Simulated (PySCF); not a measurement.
B2Cl3, charge +1, singlet, geometry from GFN2-xTB (a state made from the parent by changing its charge); PySCF with CCSD(T)/STO-3G.

Input for PySCF:
```python
from pyscf import gto, scf, cc

mol = gto.Mole()
mol.atom = '''
    Cl    2.49847408   -0.10345395   -0.02546910
    B     0.96574237   -0.36792660   -0.02108770
    B    -0.64549359   -0.30433388   -0.00477006
    Cl   -0.54010773    1.47254949    0.05522401
    Cl   -2.05255717   -1.17137187   -0.02214968
'''
mol.basis = 'sto-3g'
mol.charge = 1
mol.verbose = 4
mol.build()

mf = scf.RHF(mol)
mf.kernel()

mycc = cc.CCSD(mf)
mycc.kernel()
et = mycc.ccsd_t()
print('E(CCSD(T)) = %.10f' % (mycc.e_tot + et))
```

What the program printed (banner, timings and long lists left out):

```
PySCF version 2.14.0

[INPUT] verbose = 4
[INPUT] num. atoms = 5
[INPUT] num. electrons = 60
[INPUT] charge = 1
[INPUT] spin (= nelec alpha-beta = 2S) = 0
[INPUT] symmetry False subgroup None
[INPUT] Mole.unit = angstrom
[INPUT] Symbol           X                Y                Z      unit          X                Y                Z       unit  Magmom
[INPUT]  1 Cl     2.498474080000  -0.103453950000  -0.025469100000 AA    4.721431740525  -0.195499632004  -0.048129623639 Bohr   0.0
[INPUT]  2 B      0.965742370000  -0.367926600000  -0.021087700000 AA    1.824988586188  -0.695280507942  -0.039849977597 Bohr   0.0
[INPUT]  3 B     -0.645493590000  -0.304333880000  -0.004770060000 AA   -1.219806100262  -0.575107683626  -0.009014106998 Bohr   0.0
[INPUT]  4 Cl    -0.540107730000   1.472549490000   0.055224010000 AA   -1.020655687461   2.782715240968   0.104358254400 Bohr   0.0
[INPUT]  5 Cl    -2.052557170000  -1.171371870000  -0.022149680000 AA   -3.878770906312  -2.213572024320  -0.041856828947 Bohr   0.0

nuclear repulsion = 264.74856141308
number of shells = 21
number of NR pGTOs = 111
number of NR cGTOs = 37
basis = sto-3g
ecp = {}

******** <class 'pyscf.scf.hf.RHF'> ********
method = RHF
initial guess = minao
damping factor = 0
level_shift factor = 0
DIIS = <class 'pyscf.scf.diis.CDIIS'>
diis_start_cycle = 1
diis_space = 8
diis_damp = 0
SCF conv_tol = 1e-09
SCF conv_tol_grad = None
SCF max_cycles = 50
direct_scf = True
direct_scf_tol = 1e-13
Set gradient conv threshold to 3.16228e-05
Initial guess from minao.
init E= -1412.80700338713
  HOMO = -0.366252471403356  LUMO = -0.00978062412902037  gap/eV = 9.70009
cycle= 1 E= -1412.07054348318  delta_E= 0.736  |g|= 0.641  |ddm|= 3.06
  HOMO = -0.627295612914696  LUMO = -0.300884715581192  gap/eV = 8.88209
cycle= 2 E= -1412.21435331976  delta_E= -0.144  |g|= 0.343  |ddm|= 1.68
  HOMO = -0.62082348283854  LUMO = -0.186175481447506  gap/eV = 11.82737
cycle= 3 E= -1412.25793448251  delta_E= -0.0436  |g|= 0.0393  |ddm|= 0.557
  HOMO = -0.625558395412145  LUMO = -0.181493192687397  gap/eV = 12.08363
cycle= 4 E= -1412.25881948989  delta_E= -0.000885  |g|= 0.00536  |ddm|= 0.112
  HOMO = -0.62479034128553  LUMO = -0.182731402962116  gap/eV = 12.02904
cycle= 5 E= -1412.25883897518  delta_E= -1.95e-05  |g|= 0.00194  |ddm|= 0.0133
  HOMO = -0.624703164020153  LUMO = -0.183308695010367  gap/eV = 12.01096
cycle= 6 E= -1412.25884306418  delta_E= -4.09e-06  |g|= 0.000521  |ddm|= 0.00753
  HOMO = -0.624715536270363  LUMO = -0.183090081195826  gap/eV = 12.01724
cycle= 7 E= -1412.25884338635  delta_E= -3.22e-07  |g|= 0.000106  |ddm|= 0.00217
  HOMO = -0.624712579582732  LUMO = -0.183122210701284  gap/eV = 12.01629
cycle= 8 E= -1412.25884340313  delta_E= -1.68e-08  |g|= 2.32e-05  |ddm|= 0.000524
  HOMO = -0.624708471012854  LUMO = -0.183119063249712  gap/eV = 12.01626
cycle= 9 E= -1412.25884340386  delta_E= -7.34e-10  |g|= 4.92e-06  |ddm|= 0.000108
  HOMO = -0.624708757968859  LUMO = -0.183118179952995  gap/eV = 12.01629
Extra cycle  E= -1412.25884340389  delta_E= -2.59e-11  |g|= 2.29e-06  |ddm|= 1.42e-05
converged SCF energy = -1412.25884340389

******** <class 'pyscf.cc.ccsd.CCSD'> ********
CC2 = 0
CCSD nocc = 30, nmo = 37
max_cycle = 50
direct = 0
conv_tol = 1e-07
conv_tol_normt = 1e-05
diis_space = 6
diis_start_cycle = 0
diis_start_energy_diff = 1e+09
Init t2, MP2 energy = -1412.3770658223  E_corr(MP2) -0.118222418408117
Init E_corr(CCSD) = -0.118222418412246
cycle = 1  E_corr(CCSD) = -0.12379666243256  dE = -0.00557424402  norm(t1,t2) = 0.0805646
cycle = 2  E_corr(CCSD) = -0.13303494047365  dE = -0.00923827804  norm(t1,t2) = 0.0230792
cycle = 3  E_corr(CCSD) = -0.133549705289781  dE = -0.000514764816  norm(t1,t2) = 0.0127956
cycle = 4  E_corr(CCSD) = -0.135421174815368  dE = -0.00187146953  norm(t1,t2) = 0.00566563
cycle = 5  E_corr(CCSD) = -0.135388944637797  dE = 3.22301776e-05  norm(t1,t2) = 0.00111497
cycle = 6  E_corr(CCSD) = -0.135343405970841  dE = 4.5538667e-05  norm(t1,t2) = 0.000498678
cycle = 7  E_corr(CCSD) = -0.135344375467839  dE = -9.69496998e-07  norm(t1,t2) = 0.000118029
cycle = 8  E_corr(CCSD) = -0.135343615013448  dE = 7.60454391e-07  norm(t1,t2) = 3.44302e-05
cycle = 9  E_corr(CCSD) = -0.135344331657115  dE = -7.16643667e-07  norm(t1,t2) = 1.78869e-05
cycle = 10  E_corr(CCSD) = -0.135343978922586  dE = 3.52734529e-07  norm(t1,t2) = 6.44727e-06
cycle = 11  E_corr(CCSD) = -0.135344186870521  dE = -2.07947935e-07  norm(t1,t2) = 2.63893e-06
cycle = 12  E_corr(CCSD) = -0.13534415488565  dE = 3.19848711e-08  norm(t1,t2) = 1.06775e-06
CCSD converged
E(CCSD) = -1412.394187558773  E_corr = -0.13534415488565
CCSD(T) correction = -0.00860623865625835
E(CCSD(T)) = -1412.4027937974
```
